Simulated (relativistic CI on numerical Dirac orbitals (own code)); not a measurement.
# Calculated levels, Bk¹⁶⁺

Calculated at this level of theory: Dirac-Coulomb-Breit CI, orbitals from a KLI potential per configuration, model QED, unscaled Slater integrals (own radial code, finite nucleus).

Configurations in the expansion (outside the closed core [Xe] 4f14): 5d¹⁰5f6s², 5d¹⁰6s²6p, 5d¹⁰5f6s6p, 5d¹⁰5f³, 5d¹⁰5f²6s, 5d¹⁰6s6p², 5d¹⁰5f²6p, 5d¹⁰5f6s6d, 5d¹⁰6s²5g, 5d¹⁰6s²6d, 5d⁹5f²6s², 5d¹⁰5f6s6f, 5d¹⁰6s²7s, 5d¹⁰5f6p², 5d¹⁰6p³, 5d¹⁰5g6p², 5d¹⁰6p²6d, 5d¹⁰6s6p6d, 5d¹⁰6p6d², 5d¹⁰5f6d², 5d¹⁰5g6d², 5d¹⁰6d³. Double excitations out of closed p, d and f shells are left out; levels of such configurations are missing from the list, as are those of other unlisted configurations, and high levels can miss mixing partners. Some configurations lack a partner that the ground configuration has and come out too high, among them 5d⁹5f²6s², 5d¹⁰6s²7s.

The lowest level is 5d¹⁰6s²6p ²P°1/2, with 99 % of that term; Hund's rules for 5d¹⁰6s²6p give ²P° with J = 1/2, in agreement.

| No. | Configuration | Term | J | E (cm⁻¹) | % | Landé g | jj configuration (%) |
| --- | --- | --- | --- | --- | --- | --- | --- |
| 1 | 5d¹⁰6s²6p | ²P° | 1/2 | 0.0 | 99 | 0.664 | 6p1/2 (99) |
| 2 | 5d¹⁰5f6s² | ²F° | 5/2 | 13215.7 | 99 | 0.855 | 5f5/2 (99) |
| 3 | 5d¹⁰5f6s² | ²F° | 7/2 | 31004.3 | 99 | 1.142 | 5f7/2 (99) |
| 4 | 5d¹⁰6s²6p | ²P° | 3/2 | 200068.0 | 99 | 1.333 | 6p3/2 (99) |
| 5 | 5d¹⁰5f6s6p | ⁴G | 5/2 | 207540.6 | 62 | 0.739 | 5f5/2 6s 6p1/2 (97) |
| 6 | 5d¹⁰5f6s6p | ⁴G | 7/2 | 222431.1 | 49 | 1.038 | 5f5/2 6s 6p1/2 (55) |
| 7 | 5d¹⁰5f6s6p | ⁴F | 3/2 | 224466.3 | 42 | 0.577 | 5f5/2 6s 6p1/2 (70) |
| 8 | 5d¹⁰6s6p² | ⁴P | 1/2 | 227033.0 | 56 | 2.248 | 6s 6p1/2^2 (88) |
| 9 | 5d¹⁰5f²6s | ⁴H | 7/2 | 227287.3 | 77 | 0.738 | 5f5/2^2 6s (81) |
| 10 | 5d¹⁰5f6s6p | ⁴D | 5/2 | 228611.8 | 19 | 1.038 | 5f5/2 6s 6p1/2 (73) |
| 11 | 5d¹⁰5f6s6p | ⁴D | 7/2 | 231437.1 | 32 | 1.153 | 5f7/2 6s 6p1/2 (63) |
| 12 | 5d¹⁰5f²6s | ⁴H | 9/2 | 232154.7 | 61 | 1.022 | 5f5/2^2 6s (73) |
| 13 | 5d¹⁰5f²6s | ⁴H | 9/2 | 240440.7 | 27 | 1.146 | 5f7/2 6s 6p1/2 (50) |
| 14 | 5d¹⁰5f²6s | ⁴F | 3/2 | 242933.1 | 70 | 0.474 | 5f5/2^2 6s (56) |
| 15 | 5d¹⁰5f²6s | ⁴H | 11/2 | 244969.4 | 95 | 1.129 | 5f5/2 5f7/2 6s (92) |
| 16 | 5d¹⁰5f²6s | ⁴F | 5/2 | 245628.2 | 76 | 1.048 | 5f5/2^2 6s (42) |
| 17 | 5d¹⁰5f6s6p | ²G | 7/2 | 248848.8 | 29 | 1.022 | 5f7/2 6s 6p1/2 (60) |
| 18 | 5d¹⁰5f6s6p | ²F | 5/2 | 250853.3 | 35 | 1.020 | 5f7/2 6s 6p1/2 (77) |
| 19 | 5d¹⁰5f²6s | ⁴F | 7/2 | 251664.6 | 90 | 1.221 | 5f5/2 5f7/2 6s (90) |
| 20 | 5d¹⁰5f²6s | ⁴H | 13/2 | 255883.1 | 95 | 1.222 | 5f7/2^2 6s (67) |
| 21 | 5d¹⁰5f²6s | ²H | 9/2 | 256129.8 | 46 | 1.046 | 5f5/2 5f7/2 6s (53) |
| 22 | 5d¹⁰5f²6s | ⁴F | 9/2 | 259596.0 | 50 | 1.162 | 5f5/2 5f7/2 6s (69) |
| 23 | 5d¹⁰5f²6s | ²F | 5/2 | 265714.9 | 38 | 1.068 | 5f5/2 5f7/2 6s (51) |
| 24 | 5d¹⁰5f²6s | ²G | 7/2 | 267602.3 | 48 | 0.961 | 5f5/2 5f7/2 6s (50) |
| 25 | 5d¹⁰5f²6s | ⁴P | 1/2 | 271643.9 | 90 | 2.605 | 5f5/2^2 6s (55) |
| 26 | 5d¹⁰5f²6s | ²G | 9/2 | 272023.6 | 60 | 1.147 | 5f7/2^2 6s (83) |
| 27 | 5d¹⁰5f²6s | ⁴P | 3/2 | 272332.1 | 70 | 1.444 | 5f5/2 5f7/2 6s (88) |
| 28 | 5d¹⁰5f²6s | ⁴P | 5/2 | 272734.2 | 44 | 1.240 | 5f5/2 5f7/2 6s (98) |
| 29 | 5d¹⁰5f²6s | ²H | 11/2 | 272923.6 | 71 | 1.046 | 5f5/2 5f7/2 6s (71) |
| 30 | 5d¹⁰5f²6s | ²D | 3/2 | 279144.6 | 51 | 1.122 | 5f5/2 5f7/2 6s (63) |

Energies count from the lowest computed level; ° marks odd parity. Filled j subshells are mostly left out of the jj labels.

The mean weight of the leading LS term, summed over parents, in these 30 levels is 63 %, and that of the leading jj configuration (from the same eigenvectors) 74 %, so jj coupling describes them better and the LS labels are nominal.

At this charge transitions that keep the count of f electrons are usually good to a few per cent. Terms inside the open d or f shell come out 10 to 20 % too wide with unscaled integrals. Levels that differ in their count of f electrons can be misplaced by several ten thousand cm⁻¹, since the correlation energy of f electrons is missing or only estimated; rates across such gaps can be off by orders of magnitude. The computed lowest level isn't the tabulated ground level, which NIST ASD gives as 5f 2F°5/2; for such ions that label comes from theory and may be the wrong one.

LS names give the leading component of a level, which can be under half, so a name can repeat, a term be missing and a line seem to break the LS rules.

Timing: the run behind this took 2.5 s on one thread of Arm Neoverse V1. The host was shared, so the time is rough.
